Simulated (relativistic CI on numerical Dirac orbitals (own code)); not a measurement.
**Es LXXXVIII: computed level list**

Calculated at this level of theory: Dirac-Coulomb-Breit CI, separate exchange-only KLI orbitals for each configuration, model QED (radiative potential, 1s self-energy scaled to tabulated hydrogen-like ionisation energies), unscaled Slater integrals (own radial code, finite nucleus).

CI space (outside the closed core [Ne]): 3s2, 3s 3p, 3p2, 3s 3d, 3d2, 3p 3d, 3p 4s, 3s 4s, 3d 4s, 3s 4p, 3s 4d, 3s 4f, 3s 5s, 3s 5p, 4s2, 3s 5d, 3s 5f, 3s 5g, 3s 6s, 3s 6p, 3s 6d. Levels of other configurations are missing.

```
No.  Configuration  Term  J  E (10³ cm⁻¹)    %  Next component (%)  Lifetime (s)
  1            3s2    1S  0           0.0   99                                  
  2          3s 3p   3P°  0        1855.5  100                                  
  3          3s 3p   3P°  1        2053.7   69              31 1P°      2.41e-11
  4            3p2    3P  0        4382.3   67               32 1S      3.97e-12
  5          3s 3p   3P°  2       14405.1  100                          5.63e-11
  6          3s 3p   1P°  1       14842.7   69              31 3P°      2.16e-14
  7            3p2    1D  2       16654.1   43               21 3P      3.35e-13
  8            3p2    3P  1       16748.6   99          1 3s 3d 3D      3.07e-14
  9          3s 3d    3D  1       16893.5   99            1 3p2 3P      3.60e-14
 10          3s 3d    3D  2       17149.4   48           22 3p2 1D      1.77e-14
 11          3p 3d   3F°  2       18866.4   75              20 1D°      9.90e-12
 12          3p 3d   3D°  1       19315.8   51              32 1P°      2.92e-14
 13          3s 3d    3D  3       19440.0  100                          8.22e-13
 14          3s 3d    1D  2       19637.1   65               34 3D      4.73e-13
 15          3p 3d   3P°  2       21663.3   48              35 3D°      7.61e-13
 16          3p 3d   3F°  3       21709.5   47              31 1F°      9.32e-13
 17            3p2    3P  2       29372.9   66               34 1D      1.47e-14
 18            3p2    1S  0       29608.3   67               33 3P      1.49e-14
 19          3p 3d   3D°  2       31597.8   53              22 1D°      1.69e-14
 20          3p 3d   3F°  3       31707.6   52              38 1F°      1.78e-14
 21          3p 3d   3P°  1       31717.7   56              39 3D°      1.67e-14
 22          3p 3d   3P°  0       31718.4  100                          1.66e-14
 23            3d2    3F  2       33958.0   70               26 1D      1.98e-14
 24          3p 3d   3F°  4       34012.7  100                          3.10e-14
 25          3p 3d   1D°  2       34146.0   44              44 3P°      2.85e-14
 26            3d2    3P  0       34286.0   64               36 1S      1.88e-14
 27          3p 3d   3D°  3       34347.3   68              31 1F°      2.86e-14
 28          3p 3d   1P°  1       34501.8   62              27 3P°      2.70e-14
 29            3d2    3F  3       36457.5  100                          3.83e-14
 30            3d2    3P  2       36593.0   50               26 1D      3.67e-14
```

Energies count from the lowest computed level; ° marks odd parity; lifetimes are radiative, by E1, M1, E2, M2 decay to levels of this space only; some are left blank where a channel outside the calculation adds to the decay or the decay crosses a small, uncertain gap.

The mean weight of the leading LS term, summed over parents, in these 30 levels is 71 %, and that of the leading jj configuration (from the same eigenvectors) 97 %, so jj coupling describes them better and the LS labels are nominal.

At this charge energies of transitions that change n are usually good to better than 1 %, and those within a shell (Δn = 0) to a few per cent.

LS names give the leading component of a level, which can be under half, so a name can repeat, a term be missing and a line seem to break the LS rules.

Cost: the calculation behind this needed 1.4 s (wall time) on one thread (processor not recorded).
